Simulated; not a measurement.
Excited configurations of neutral radium: one electron is placed in a higher orbital outside [Rn] 7s1. The ground configuration is [Rn] 7s2. All-electron calculation, Dirac Kohn-Sham, BLYP, spin-unpolarised, spherical densities, point nucleus; open shells are shared between the two j in proportion to 2j + 1. Program: a radial shooting solver on a logarithmic mesh with Libxc functionals. Excitation = E - E(ground); binding = E(ion) - E, where the ion is the core of charge +1; n* = 1/sqrt(2 binding) in atomic units, and the quantum defect is n - n*. Eigenvalue and <r> are those of j = l + 1/2.

outer orbital	excitation (eV)	binding (eV)	quantum defect	eigenvalue (eV)
6d	2.003	3.356	3.987	-0.929
7p	2.337	3.022	4.878	-1.312
7d	4.066	1.293	3.757	-0.577

The Delta-SCF ionisation energy is 5.359 eV (NIST Atomic Spectra Database: 5.278 eV, measured). Self-interaction in the functional shifts the binding energies and quantum defects, so they are the method's values and not measured ones. Spin polarisation and multiplet splitting are left out, so open shells lie too high by an amount that depends on their filling.

Beside tabulated values, note that spin-unpolarised runs miss the spin-polarisation part of the exchange energy of open shells.

Timing: 5 timed runs behind this needed 0.24 to 0.89 s of wall time each (median 0.27 s), on one thread (processor not recorded).
